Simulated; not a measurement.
The numbers below are computed, except where a source is named.
Spin polarisation of the 5f10 shell in Cf2+. Start: [Rn] 5f(up 5, down 5); electrons of 5f are moved from spin down to spin up, other shells keep equal spins. Level of theory: scalar-relativistic Kohn-Sham, PBE, spin-polarised, spherical densities, point nucleus (a radial shooting solver on a logarithmic mesh with Libxc functionals).

| moment (Bohr magnetons) | E - E(0) (eV) | e(5f up) (eV) | e(5f down) (eV) | 6p down minus up (eV) | 6s down minus up (eV) | 5d down minus up (eV) |
|---|---|---|---|---|---|---|
| 0 | 0.000 | -18.333 | -18.333 | 0.000 | 0.000 | 0.000 |
| 1 | -0.140 | -18.604 | -18.043 | 0.375 | 0.528 | 0.586 |
| 2 | -0.562 | -18.857 | -17.733 | 0.751 | 1.057 | 1.173 |
| 3 | -1.264 | -19.090 | -17.404 | 1.128 | 1.588 | 1.759 |
| 4 | -2.247 | -19.304 | -17.055 | 1.507 | 2.121 | 2.346 |

At moment 4 the spin-polarisation energy is -2.247 eV and the 5f exchange splitting 2.248 eV, that is 0.562 eV per Bohr magneton; E = -I m^2/4 would give I = 0.562 eV.

Timing: 5 timed runs behind this took 0.4 to 0.44 s of wall time each (median 0.41 s), on one thread (processor not recorded).
